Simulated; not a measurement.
All-electron atom: Bh3+ in [Xe] 4f14 5d10 5f14 6s1.75 6p6 6d4.25 (fractional occupations, a model configuration).

Calculated with a radial shooting solver on a logarithmic mesh with Libxc functionals: scalar-relativistic Kohn-Sham, BLYP, spin-polarised, spherical densities, finite nucleus; open shells are filled with parallel spins first (spin-orbit coupling, left out, can overturn this in heavy ions); Fermi nuclear charge, rms radius 5.97 fm (estimated from 0.836 A^(1/3) + 0.57 fm).

Energy parts (eV):
total: -1128689.55
kinetic: 1439546.62
electron-nucleus: -2956300.88
Hartree: 405094.47
exchange-correlation: -17029.76

Orbitals (lengths in bohr, moments of r in powers of bohr):
[
 {"orbital": "1s up", "occ.": "1", "eigenvalue (eV)": "-169906.5", "<r>": "0.01069"},
 {"orbital": "1s down", "occ.": "1", "eigenvalue (eV)": "-169906.4", "<r>": "0.01069"},
 {"orbital": "2s up", "occ.": "1", "eigenvalue (eV)": "-33849.56", "<r>": "0.04483"},
 {"orbital": "2s down", "occ.": "1", "eigenvalue (eV)": "-33849.42", "<r>": "0.04483"},
 {"orbital": "2p up", "occ.": "3", "eigenvalue (eV)": "-26243.54", "<r>": "0.04411"},
 {"orbital": "2p down", "occ.": "3", "eigenvalue (eV)": "-26243.41", "<r>": "0.04411"},
 {"orbital": "3s up", "occ.": "1", "eigenvalue (eV)": "-8970.218", "<r>": "0.1165"},
 {"orbital": "3s down", "occ.": "1", "eigenvalue (eV)": "-8970.161", "<r>": "0.1165"},
 {"orbital": "3p up", "occ.": "3", "eigenvalue (eV)": "-6925.594", "<r>": "0.1247"},
 {"orbital": "3p down", "occ.": "3", "eigenvalue (eV)": "-6925.537", "<r>": "0.1247"},
 {"orbital": "3d up", "occ.": "5", "eigenvalue (eV)": "-5558.703", "<r>": "0.1146"},
 {"orbital": "3d down", "occ.": "5", "eigenvalue (eV)": "-5558.605", "<r>": "0.1146"},
 {"orbital": "4s up", "occ.": "1", "eigenvalue (eV)": "-2510.108", "<r>": "0.2489"},
 {"orbital": "4s down", "occ.": "1", "eigenvalue (eV)": "-2509.985", "<r>": "0.2489"},
 {"orbital": "4p up", "occ.": "3", "eigenvalue (eV)": "-1847.030", "<r>": "0.2757"},
 {"orbital": "4p down", "occ.": "3", "eigenvalue (eV)": "-1846.913", "<r>": "0.2757"},
 {"orbital": "4d up", "occ.": "5", "eigenvalue (eV)": "-1326.285", "<r>": "0.2847"},
 {"orbital": "4d down", "occ.": "5", "eigenvalue (eV)": "-1326.149", "<r>": "0.2847"},
 {"orbital": "4f up", "occ.": "7", "eigenvalue (eV)": "-824.2459", "<r>": "0.2720"},
 {"orbital": "4f down", "occ.": "7", "eigenvalue (eV)": "-824.1162", "<r>": "0.2720"},
 {"orbital": "5s up", "occ.": "1", "eigenvalue (eV)": "-637.8016", "<r>": "0.4964"},
 {"orbital": "5s down", "occ.": "1", "eigenvalue (eV)": "-637.5140", "<r>": "0.4965"},
 {"orbital": "5p up", "occ.": "3", "eigenvalue (eV)": "-420.3082", "<r>": "0.5695"},
 {"orbital": "5p down", "occ.": "3", "eigenvalue (eV)": "-420.0471", "<r>": "0.5695"},
 {"orbital": "5d up", "occ.": "5", "eigenvalue (eV)": "-235.3515", "<r>": "0.6489"},
 {"orbital": "5d down", "occ.": "5", "eigenvalue (eV)": "-235.0646", "<r>": "0.6485"},
 {"orbital": "6s up", "occ.": "1", "eigenvalue (eV)": "-127.4179", "<r>": "1.052"},
 {"orbital": "6s down", "occ.": "0.75", "eigenvalue (eV)": "-126.1487", "<r>": "1.046"},
 {"orbital": "6p up", "occ.": "3", "eigenvalue (eV)": "-73.5514", "<r>": "1.320"},
 {"orbital": "6p down", "occ.": "3", "eigenvalue (eV)": "-71.4313", "<r>": "1.311"},
 {"orbital": "5f up", "occ.": "7", "eigenvalue (eV)": "-65.9822", "<r>": "0.8297"},
 {"orbital": "5f down", "occ.": "7", "eigenvalue (eV)": "-65.3292", "<r>": "0.8235"},
 {"orbital": "6d up", "occ.": "4.25", "eigenvalue (eV)": "-32.1447", "<r>": "1.883"},
 {"orbital": "6d down", "occ.": "0", "eigenvalue (eV)": "-29.6558", "<r>": "1.915"}
]

The highest occupied level is 6d up at -32.145 eV. Summed over all electrons, <r^2> = 52.79 bohr^2, which gives a Langevin (diamagnetic) susceptibility term of -41.8 x 10^-6 cm^3/mol.

Cost: the calculation behind this needed 0.46 s (wall time) on one thread (processor not recorded).
